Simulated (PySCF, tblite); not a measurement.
Isomers of C5H11FSi, one GFN2-xTB conformer each. Single-point energies are computed at PBE0/pcSseg-1 (PySCF, gas phase, no added dispersion term), electronic only.

| SMILES | GFN2-xTB relative energy (kcal/mol) |
| --- | --- |
| CC(C)[C@@H]1[SiH2][C@H]1F | 0.0 |
| CC(C)[C@@H]1[SiH2][C@@H]1F | 0.8 |
| C[SiH](C)/C=C/CF | 1.1 |

Conformers: `[CH3:1][CH:2]([CH3:3])[C@@H:4]1[SiH2:5][C@H:6]1[F:7]` with C1–C2–C4–Si5 -81°; `[CH3:1][CH:2]([CH3:3])[C@@H:4]1[SiH2:5][C@@H:6]1[F:7]` with C1–C2–C4–Si5 -81°; `[CH3:1][SiH:2]([CH3:3])/[CH:4]=[CH:5]/[CH2:6][F:7]` with C1–Si2–C4–C5 120°, C4–C5–C6–F7 0°.

**Question.** What does PBE0/pcSseg-1 give for the same structures?

**Answer.** 
```tsv
SMILES	PBE0/pcSseg-1 E (Eh)	PBE0/pcSseg-1 (kcal/mol)	GFN2-xTB (kcal/mol)	point group
C[SiH](C)/C=C/CF	-585.97962	0.0	1.1	Cs
CC(C)[C@@H]1[SiH2][C@H]1F	-585.93188	30.0	0.0	C1
CC(C)[C@@H]1[SiH2][C@@H]1F	-585.93149	30.2	0.8	C1
```

GFN2-xTB puts CC(C)[C@@H]1[SiH2][C@H]1F lowest instead; measured from each level's own lowest isomer, the values differ by up to 30.0 kcal/mol (CC(C)[C@@H]1[SiH2][C@H]1F: 0.0 against 30.0). As drawn, the lowest has a C=C bond outside aromatic rings, which the highest lacks; the highest has a three-membered ring, which the lowest lacks. Neighbours under 2.5 kcal/mol apart (CC(C)[C@@H]1[SiH2][C@H]1F and CC(C)[C@@H]1[SiH2][C@@H]1F) can change places with a better method, another conformer or zero-point energy. CC(C)[C@@H]1[SiH2][C@H]1F and CC(C)[C@@H]1[SiH2][C@@H]1F are stereoisomers, 0.2 kcal/mol apart in the conformers taken.

**Question.** Which frontier levels, dipoles and rotational constants go with these structures?

**Answer.** 
| SMILES | HOMO (eV, PBE0/pcSseg-1) | LUMO (eV) | dipole (D) | A, B, C (MHz) |
| --- | --- | --- | --- | --- |
| C[SiH](C)/C=C/CF | -7.56 | -0.10 | 1.30 | 3938, 854.9, 805.2 |
| CC(C)[C@@H]1[SiH2][C@H]1F | -6.82 | 0.11 | 1.95 | 2928, 1516, 1084 |
| CC(C)[C@@H]1[SiH2][C@@H]1F | -6.77 | 0.13 | 1.64 | 2831, 1687, 1200 |

**Question.** What happens when harmonic zero-point energies from GFN2-xTB frequencies are added?

**Answer.** 
```tsv
SMILES	ZPE (kcal/mol)	electronic (kcal/mol)	with ZPE (kcal/mol)
C[SiH](C)/C=C/CF	89.6	0.0	0.0
CC(C)[C@@H]1[SiH2][C@H]1F	90.7	30.0	31.1
CC(C)[C@@H]1[SiH2][C@@H]1F	90.8	30.2	31.4
```

The zero-point energies span 1.2 kcal/mol. The order is unchanged.

Wall-clock times with 18 atoms in the input: PBE0/pcSseg-1 NMR shielding in PySCF (3 runs), 27 to 62 s each. They ran on one thread of Arm Neoverse N1 or Arm Neoverse V1. Each time covers all that its run computed. The hosts were shared, so the times are rough.
